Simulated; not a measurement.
Pb+, configuration [Xe] 4f14 5d9.75 6s2 6p1 7p0.25 (fractional occupations, a model configuration). Method: scalar-relativistic Kohn-Sham, PBEsol, spin-polarised, spherical densities, point nucleus; open shells are filled with parallel spins first (spin-orbit coupling, left out, can overturn this in heavy ions); computed with a radial shooting solver on a logarithmic mesh with Libxc functionals.

Unscreened Slater integrals over Kohn-Sham orbitals (cm^-1). They are taken over the spin-up orbitals. Empty in this configuration: 7s.

integral    value
F0(7p,7p)   25534
F2(7p,7p)   14164
F0(7p,6p)   32032
F2(7p,6p)  7867.9
G0(7p,6p)  1654.0
G2(7p,6p)  2253.3
F0(7p,6s)   32863
G1(7p,6s)  3119.9
F0(7p,5d)   33875
F2(7p,5d)  3684.5
G1(7p,5d)  1091.7
G3(7p,5d)  984.41
F0(7p,7s)   28432
G1(7p,7s)   15277
F0(6p,6p)   68499
F2(6p,6p)   37126
F0(6p,6s)   76456
G1(6p,6s)   46476
F0(6p,5d)   84714
F2(6p,5d)   26080
G1(6p,5d)   10495
G3(6p,5d)  8715.7
F0(6p,7s)   41073
G1(6p,7s)  5176.6
F0(6s,6s)   89414
F0(6s,5d)  105940
G2(6s,5d)   22688
F0(6s,7s)   42455
G0(6s,7s)  2029.5
F0(5d,5d)  153320
F2(5d,5d)   79835
F4(5d,5d)   53181
F0(5d,7s)   44319
G2(5d,7s)  1987.9
F0(7s,7s)   33664

Derived for the open shells (J is the average intra-shell exchange parameter used in DFT+U). 5d: Racah B = F2/49 - 5 F4/441 = 1026 cm^-1, C = 35 F4/441 = 4221 cm^-1, C/B = 4.11, F4/F2 = 0.666, J = (F2 + F4)/14 = 9501 cm^-1. 6p: J = F2/5 = 7425 cm^-1. 7p: J = F2/5 = 2833 cm^-1.

Run time: the calculation behind this took 0.4 s on one thread (processor not recorded).
